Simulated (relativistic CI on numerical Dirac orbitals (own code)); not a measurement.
# Radial parameters of Lv III

Method of calculation: Dirac-Coulomb-Breit CI, orbitals from a KLI potential per configuration, a model potential for QED, valence Slater integrals scaled by 0.85, P86 correlation energy added to each configuration (own radial code, finite nucleus).

Slater integrals F^k, G^k are unscaled and averaged over j, outside the closed core [Rn] 5f14 6d10; ζ comes from projecting the Hamiltonian with its Breit term on Σ l·s of the shell.

- 7s²7p²: F^2(7p,7p) = 39990, ζ(7p) = 47639 cm⁻¹; <r>(7p) = 2.641, <r^2>(7p) = 7.906 (bohr units).
- 7s²7p7d: ζ(7p) = 50558, F^2(7p,7d) = 22838, G^1(7p,7d) = 19853, G^3(7p,7d) = 12858, ζ(7d) = 991.52 cm⁻¹; <r>(7p) = 2.604, <r^2>(7p) = 7.701, <r>(7d) = 4.334, <r^2>(7d) = 21.06 (bohr units).
- 7s²7p8s: ζ(7p) = 50394, G^1(7p,8s) = 10253 cm⁻¹; <r>(7p) = 2.596, <r^2>(7p) = 7.658, <r>(8s) = 4.431, <r^2>(8s) = 21.71 (bohr units).

In this model ζ of a weakly bound d, f or g electron outside closed shells comes out too small, for d by up to a factor of two or three and at times with the wrong sign; that of an outer p electron is too small as well.

For a near-neutral ion this model can misplace configurations by up to about 10,000 cm⁻¹ (more where the count of f electrons changes) and terms by 10 to 25 % of their spread. Rates follow the energies as ν³ (E1, M1) or ν⁵ (E2), so they and the lifetimes can be off by large factors. The fine structure of a lone outer electron comes out too small, for d and f at times inverted, and misplaced configurations move strength between like terms.

Averages of the first 10 configurations, taken without configuration mixing, which lowers the lowest level and can move excited configurations by several eV; other configurations of the list can lie among them:

| Configuration | Parity | States | Average energy above the lowest level (eV) |
| --- | --- | --- | --- |
| 7s²7p² | even | 15 | 11.4 |
| 7s²7p7d | odd | 60 | 24.3 |
| 7s²7p8s | odd | 12 | 21.8 |
| 7s7p³ | odd | 40 | 29.0 |
| 7s²7p7f | even | 84 | 30.8 |
| 7s²7d² | even | 45 | 38.4 |
| 7s²7p8p | even | 36 | 25.8 |
| 7s²6f² | even | 91 | 44.6 |
| 7s²7p9s | odd | 12 | 28.6 |
| 7s²7p6f | even | 84 | 27.7 |

Run time: the run behind this took 3 s (wall time) on one thread (processor not recorded).
